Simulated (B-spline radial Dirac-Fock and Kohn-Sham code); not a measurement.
## The N6-O45O45 Auger spectrum of Lr¹¹⁺

System: Lr¹¹⁺, configuration [Rn] 5f6 (tabulated as the ground configuration, which this calculation does not bear out).

These are calculated numbers from a radial finite-basis atomic code; the model is ΔSCF Dirac-Fock with Breit, self-energy and vacuum polarisation, finite nucleus, configuration average. The two-hole levels come from diagonalising the Coulomb interaction among the jj configurations; intensities are independent-particle Coulomb rates. Kinetic energies are from the vacuum level. Correlation and solid-state effects are left out. Open outer shells are spectators and are not coupled to the holes.

| kinetic energy (eV) | J | leading jj holes (weight) | leading LS term (weight) |
| --- | --- | --- | --- |
| 89.94 | 0 | O4O4 (0.99) | ¹S0 (0.52) |
| 96.62 | 2 | O4O4 (0.99) | ³F2 (0.59) |
| 112.6 | 4 | O4O5 (0.99) | ¹G4 (0.87) |
| 113.1 | 1 | O4O5 (1.00) | ³P1 (1.00) |
| 114.2 | 2 | O4O5 (0.99) | ³P2 (0.51) |
| 116.8 | 3 | O4O5 (1.00) | ³F3 (1.00) |
| 127.2 | 0 | O5O5 (0.99) | ³P0 (0.52) |
| 132.5 | 2 | O5O5 (1.00) | ¹D2 (0.49) |
| 134.9 | 4 | O5O5 (0.99) | ³F4 (0.87) |

The intensity is shared as follows: 112.6 eV 50.9 %, 96.62 eV 20.8 %, 116.8 eV 9.8 %, 132.5 eV 8.6 %, 134.9 eV 5.8 %, 114.2 eV 2.8 %, 89.94 eV 0.9 %, 127.2 eV 0.2 %, 113.1 eV 0.1 %.

The strongest line, by its leading LS label ¹G4, lies at 112.6 eV. The mean weight of the leading component is 0.99 in jj and 0.71 in LS coupling, so jj labels describe these levels better.
